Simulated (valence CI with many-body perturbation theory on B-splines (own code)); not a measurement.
## E1 line list for Hs LXXVII

Level of theory: valence CI with perturbative core correlation (CI+MBPT): four valence electrons over a frozen Dirac-Fock core [Ar] 3d10, radial functions for each j: 11 s, 11 p, 9 d, 7 f, 5 g, 2 h, 1 i, with the one-electron correlation potential Σ1 (screened to all orders), the two-electron term Σ2, the three-electron term Σ3, Breit, model QED; selected single and double excitations, second order for the rest (own B-spline code, finite nucleus).

The last digits are not significant, and no measured levels were compared; by estimate large intervals hold to a few tenths of a per cent, small ones and those within an open d or f shell to about a per cent.

Lines 101 to 150 of 268 in falling wavelength, among levels below 2251.3 eV, chosen from the strongest by gf and those to the six lowest levels. Wavelengths and rates use the calculated energies. Electric multipoles are in the length gauge, E1 and E2 with the static RPA response of the core. Weak lines are less certain than strong ones. Lines between different terms over intervals too small for the method are left out, as are lines whose strength nearly cancels. The highest levels of a list are the least certain.

Levels are named by their leading jj configuration (3d3/2^4 stands for four electrons in 3d with j = 3/2), which in mixed levels can hold well under half, so a name can repeat and another be missing. Letters in brackets count levels of one name in rising energy.

```tsv
λ vac (Å)	Upper	Lower	A (s⁻¹)	S (a.u.)
28.36	(4s 4p1/2 4p3/2 4d5/2) J=0	(4s 4p1/2 4p3/2^2) J=1 [a]	6.89e+11	7.75e-03
28.33	(4s 4p1/2 4p3/2 4d5/2) J=2 [c]	(4s 4p1/2 4p3/2^2) J=2 [b]	3.54e+11	1.99e-02
28.28	(4s 4p1/2 4p3/2 4d5/2) J=2 [b]	(4s 4p1/2 4p3/2^2) J=3	3.57e+11	1.99e-02
28.28	(4s^2 4p3/2 4d5/2) J=1	(4s^2 4p3/2^2) J=0	1.98e+12	6.63e-02
28.26	(4s^2 4p1/2 4d5/2) J=2	(4s^2 4p1/2 4p3/2) J=1	1.81e+12	1.01e-01
28.24	(4s 4p1/2 4p3/2 4d5/2) J=2 [c]	(4s 4p1/2 4p3/2^2) J=1 [a]	1.13e+12	6.27e-02
28.21	(4s 4p1/2 4p3/2 4d5/2) J=3 [d]	(4s 4p1/2 4p3/2^2) J=2 [b]	2.75e+12	2.13e-01
28.20	(4s 4p1/2 4p3/2 4d5/2) J=2 [d]	(4s 4p1/2 4p3/2^2) J=1 [b]	2.09e+12	1.16e-01
28.12	(4s 4p1/2 4p3/2 4d5/2) J=1 [b]	(4s 4p1/2 4p3/2^2) J=0	1.10e+12	3.61e-02
28.06	(4s 4p1/2 4p3/2 4d5/2) J=3 [a]	(4s 4p1/2 4p3/2^2) J=2 [a]	2.03e+12	1.55e-01
28.03	(4s 4p1/2 4p3/2 4d5/2) J=2 [d]	(4s 4p1/2 4p3/2^2) J=2 [b]	3.31e+11	1.80e-02
27.95	(4s 4p1/2 4p3/2 4d5/2) J=2 [d]	(4s 4p1/2 4p3/2^2) J=1 [a]	8.50e+11	4.58e-02
27.76	(4s^2 4p3/2 4d5/2) J=3	(4s^2 4p3/2^2) J=2	3.39e+12	2.51e-01
27.76	(4s 4p1/2^2 4f5/2) J=2	(4s 4p1/2^2 4d3/2) J=2	1.76e+11	9.26e-03
27.75	(4s 4p1/2 4p3/2 4d5/2) J=4 [c]	(4s 4p1/2 4p3/2^2) J=3	1.76e+12	1.67e-01
27.61	(4s 4p1/2 4p3/2 4d5/2) J=3 [b]	(4s 4p1/2 4p3/2^2) J=2 [a]	5.21e+11	3.79e-02
27.59	(4s 4p1/2^2 4f5/2) J=3	(4s 4p1/2^2 4d3/2) J=2	1.19e+12	8.63e-02
27.54	(4s 4p1/2^2 4d5/2) J=2	(4s 4p1/2^2 4p3/2) J=2	2.38e+11	1.23e-02
27.49	(4s 4p1/2 4p3/2 4d5/2) J=1 [a]	(4s 4p1/2 4p3/2^2) J=2 [a]	2.47e+11	7.59e-03
27.38	(4s^2 4p3/2 4d5/2) J=1	(4s^2 4p3/2^2) J=2	2.25e+11	6.83e-03
27.34	(4s^2 4p1/2 4f5/2) J=3	(4s^2 4p1/2 4d3/2) J=2	1.29e+12	9.13e-02
27.31	(4s 4p1/2^2 4f5/2) J=2	(4s 4p1/2^2 4d3/2) J=1	1.28e+12	6.43e-02
26.93	(4s 4p1/2 4p3/2 4d5/2) J=3 [c]	(4s 4p1/2 4p3/2^2) J=2 [a]	6.62e+11	4.47e-02
26.77	(4s 4p1/2 4p3/2 4d5/2) J=3 [d]	(4s 4p1/2 4p3/2^2) J=3	1.67e+11	1.11e-02
26.71	(4s^2 4p1/2 4f5/2) J=2	(4s^2 4p1/2 4d3/2) J=2	1.75e+11	8.22e-03
25.87	(4s^2 4p3/2 4d5/2) J=3	(4s^2 4p1/2 4f5/2) J=2	1.11e+11	6.64e-03
24.95	(4s^2 4p3/2^2) J=2	(4s^2 4p1/2 4d3/2) J=2	1.02e+10	3.91e-04
24.49	(4s^2 4p1/2 4f7/2) J=3	(4s^2 4p1/2 4d3/2) J=2	1.42e+07	7.20e-07
23.80	(4s^2 4p1/2 4f5/2) J=2	(4s 4p1/2^2 4p3/2) J=1	7.51e+10	2.50e-03
23.23	(4s^2 4p1/2 4f5/2) J=3	(4s 4p1/2^2 4p3/2) J=2	6.83e+08	2.96e-05
22.77	(4s^2 4p1/2 4f5/2) J=2	(4s 4p1/2^2 4p3/2) J=2	2.36e+08	6.86e-06
22.40	(4s^2 4p3/2^2) J=2	(4s 4p1/2^2 4p3/2) J=1	1.77e+10	4.90e-04
21.83	(4s^2 4p3/2^2) J=0	(4s 4p1/2^2 4p3/2) J=1	5.71e+09	2.93e-05
21.49	(4s^2 4p3/2^2) J=2	(4s 4p1/2^2 4p3/2) J=2	2.19e+09	5.36e-05
21.14	(4s^2 4p1/2 4f7/2) J=3	(4s 4p1/2^2 4p3/2) J=2	9.59e+08	3.13e-05
13.63	(4p1/2^2 4p3/2^2) J=2	(4s^2 4p1/2 4d3/2) J=2	6.38e+08	3.98e-06
13.37	(4s 4p1/2^2 4f5/2) J=2	(4s^2 4p1/2 4p3/2) J=2	1.17e+11	6.90e-04
13.34	(4s 4p1/2^2 4f5/2) J=3	(4s^2 4p1/2 4p3/2) J=2	9.14e+10	7.49e-04
13.28	(4s 4p1/2^2 4f5/2) J=2	(4s^2 4p1/2 4p3/2) J=1	7.76e+10	4.48e-04
13.12	(4s 4p1/2 4p3/2^2) J=2 [a]	(4s^2 4p1/2 4p3/2) J=2	7.19e+10	4.01e-04
13.11	(4s 4p1/2 4p3/2 4d5/2) J=2 [a]	(4s^2 4p1/2 4d5/2) J=2	2.73e+12	1.52e-02
13.09	(4s 4p1/2 4p3/2 4d3/2) J=1 [a]	(4s^2 4p1/2 4d3/2) J=2	2.14e+11	7.12e-04
13.08	(4s 4p1/2 4p3/2 4d3/2) J=2 [a]	(4s^2 4p1/2 4d3/2) J=2	7.57e+11	4.18e-03
13.03	(4s 4p1/2 4p3/2^2) J=2 [a]	(4s^2 4p1/2 4p3/2) J=1	4.74e+12	2.59e-02
13.01	(4s 4p1/2 4p3/2 4d3/2) J=3 [a]	(4s^2 4p1/2 4d3/2) J=2	4.01e+11	3.05e-03
12.92	(4s 4p1/2 4p3/2 4d5/2) J=3 [b]	(4s^2 4p1/2 4d5/2) J=3	3.08e+12	2.29e-02
12.89	(4s 4p1/2 4p3/2^2) J=3	(4s^2 4p1/2 4p3/2) J=2	3.96e+12	2.93e-02
12.86	(4s 4p1/2 4p3/2 4d5/2) J=4 [b]	(4s^2 4p1/2 4d5/2) J=3	2.85e+12	2.69e-02
12.84	(4s 4p1/2 4p3/2 4d5/2) J=2 [b]	(4s^2 4p1/2 4d5/2) J=3	3.04e+12	1.59e-02
12.83	(4p1/2^2 4p3/2^2) J=2	(4s 4p1/2^2 4p3/2) J=1	9.33e+12	4.86e-02
```

Cost: the calculation behind this took 6.1 min of wall time on one thread of Arm Neoverse N1. The host was shared with other jobs.
